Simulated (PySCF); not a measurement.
C4F5 (SMILES F[C]1C(F)=C(F)C1(F)F), doublet, at a GFN2-xTB geometry.

The PySCF input:
```python
from pyscf import gto, scf, dft

mol = gto.M(
    atom='''
F    -0.10508476    2.29887463    0.45842030
C     0.06611296    1.02363900    0.18498420
C     1.14126835    0.20846871   -0.15352017
F     2.41947565    0.44195125   -0.32546097
C     0.36797154   -0.94434736   -0.24337601
F     0.58664635   -2.21091063   -0.52319859
C    -0.89285418   -0.16309237    0.12010420
F    -1.50114293   -0.50648297    1.26906905
F    -1.85489344   -0.10654426   -0.81762460
''',
    basis='6-31g*',
    spin=1,
    verbose=4,
)

mf = dft.UKS(mol)
mf.xc = 'wb97x'
mf = mf.density_fit(auxbasis='def2-universal-jkfit')
mf.kernel()
```

What HOMO energy does DF-WB97X/6-31G* (PySCF) give?

-7.91 eV

Give the <S^2> at the level DF-WB97X/6-31G*.

0.790

What is the computed total energy (DF-WB97X/6-31G*)?

-651.326831 Ha

Estimate the dipole moment that DF-WB97X/6-31G* returns for this input.

1.05 D

Give the nuclear repulsion energy at the level DF-WB97X/6-31G*.

465.4614 Eh

These values belong to the state on which the SCF converged, which isn't shown to be the lowest.
